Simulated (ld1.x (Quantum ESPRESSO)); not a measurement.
# How hard is this Tb RRKJ potential?

- Element: terbium
- Generator: ld1.x (Quantum ESPRESSO) 7.5
- Type: norm-conserving RRKJ (Kleinman–Bylander form)
- Functional: PBEsol
- Relativity: scalar-relativistic
- Frozen core: [Kr] 4d10
- Valence charge: 19
- Reference configuration: 4f9 5s2 5p6 5d0 6s2 6p0
- Partial waves: 5p (bound): rc 1.80 bohr; 5d (bound, empty): rc 2.15 bohr; 4f (bound): rc 1.10 bohr; 5s (bound): rc 1.20 bohr
- Local potential: the s channel
- Core correction: Bessel-smoothed model core, default radius (core density twice the valence density)
- rho0: 0.005

Occupied shells without a wave of their own: 6s. They enter only through the test configuration that unscreens the potential, and ld1.x also counts them in the model core charge.

The pseudo-atom Hamiltonian at the reference potential is diagonalised in spherical Bessel functions j_l(qr) that vanish at 20 bohr, with q² up to the cutoff. All-electron valence levels (Ry): 5p -1.8267, 6p -0.0848, 5d -0.0969, 4f -0.2258, 5s -3.4928, 6s -0.2736.

Q: How do the lowest levels (Ry) of each channel move with the cutoff, and are there ghosts?

A:

```tsv
cutoff (Ry)	p #1	p #2	p #3	d #1	f #1	s #1	s #2	s #3	Σ f·Δε (mRy)
8	-1.6632	-0.0745	0.0520	-0.0647	0.0958	-2.7881	-0.2103	0.0149	5416.6
25	-1.7831	-0.0821	0.0493	-0.0964	0.0957	-3.4373	-0.2702	0.0047	3278.8
50	-1.8265	-0.0850	0.0483	-0.0969	0.0957	-3.4727	-0.2742	0.0040	2939.5
100	-1.8268	-0.0850	0.0483	-0.0969	0.0957	-3.4911	-0.2761	0.0037	2897.3
180	-1.8268	-0.0850	0.0483	-0.0969	-0.2235	-3.4927	-0.2762	0.0037	20.5
400	-1.8268	-0.0850	0.0483	-0.0969	-0.2258	-3.4928	-0.2762	0.0037	0.0
```

Result: no extra level below or beside the all-electron valence levels (p, d, f, s tested); 10 mRy is reached at 230 Ry and 1 mRy at over 300 Ry.

ld1.x takes every shell without a wave as core, so the model core holds the 6s electrons as well and exchange and correlation see them twice. This cancels in the reference configuration, but the file is broken for other ones, and its errors say nothing about a proper core correction. Its largest configuration-test error is -1875 meV.

Cost: the calculation behind this needed 2.4 s of wall time on one thread (processor not recorded).
